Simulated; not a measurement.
All-electron atom: the americium ion Am0.5+ in [Rn] 5f7 7s1.5 (fractional occupations, a model configuration).

Method: scalar-relativistic Kohn-Sham, r2SCAN, spin-unpolarised, spherical densities, finite nucleus; meta-GGA in the generalised Kohn-Sham scheme; Fermi nuclear charge, rms radius 5.9048 fm; computed with a radial shooting solver on a logarithmic mesh with Libxc functionals.

Energy parts (hartree):
part                       energy
total                 -30369.5500
kinetic                36164.0275
electron-nucleus      -77279.5595
Hartree                11246.3827
exchange-correlation    -500.4007

Orbitals (lengths in bohr, moments of r in powers of bohr):
orbital  occ.  eigenvalue (hartree)      <r>
1s          2             -4613.561  0.01301
2s          2             -874.8441  0.05458
2p          6             -718.7748  0.05131
3s          2             -223.8033   0.1408
3p          6             -180.6643   0.1458
3d         10             -144.8822   0.1329
4s          2             -58.47141   0.3039
4p          6             -44.34990   0.3284
4d         10             -30.67293   0.3403
4f         14             -16.43566   0.3339
5s          2             -13.24427   0.6282
5p          6              -8.82580   0.7075
5d         10              -4.27852   0.8249
5f          7              -0.19886    1.350
6s          2              -2.02140    1.393
6p          6              -0.98297    1.740
7s        1.5              -0.23320    3.959

The highest occupied level is 5f at -5.411 eV. Summed over all electrons, <r^2> = 84.08 bohr^2, which gives a Langevin (diamagnetic) susceptibility term of -66.6 x 10^-6 cm^3/mol. The density falls to 0.001 e/bohr^3 at r = 4.92 bohr. The electron density at the nucleus is 8.749e+06 e/bohr^3 (large components only).

The run behind this took 0.23 s of wall time on one thread (processor not recorded).
